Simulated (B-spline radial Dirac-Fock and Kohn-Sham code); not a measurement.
Satellites and hypersatellites of the K lines of Pa²⁴⁺

System: the Pa²⁴⁺ ion in the configuration [Kr] 4d10 4f14 5s2 5p5.

The computed values come from an atomic code on a B-spline grid: Dirac-Fock ΔSCF + Breit + QED. Each two-hole energy is an average over J within one jj subconfiguration, not an observable level; in light atoms, where LS coupling holds, the j-resolved values are not observed lines, and for a K spectator the Kα1 hypersatellite is nearly forbidden. Electron correlation is not included.

Lines without a spectator: Kα2 (K-L2) 92283.8 eV, Kα1 (K-L3) 95867.8 eV, Kβ3 (K-M2) 107600.2 eV, Kβ1 (K-M3) 108432.6 eV. Shifts in eV with one spectator hole (a dash: not computed, or left out as unreliable):

```csv
spectator hole,Kα2,Kα1,Kβ3,Kβ1
K (1s),+1374.6,+1542.2,+1799.9,+1840.4
L2 (2p1/2),+193.2,+279.2,–,+484.9
L3 (2p3/2),+111.5,+135.5,+305.9,–
M2 (3p1/2),–,+48.2,+83.0,+99.5
M3 (3p3/2),+19.06,–,+59.0,+62.2
M4 (3d3/2),+5.74,+3.30,–,–
M5 (3d5/2),-0.66,+5.09,–,–
```
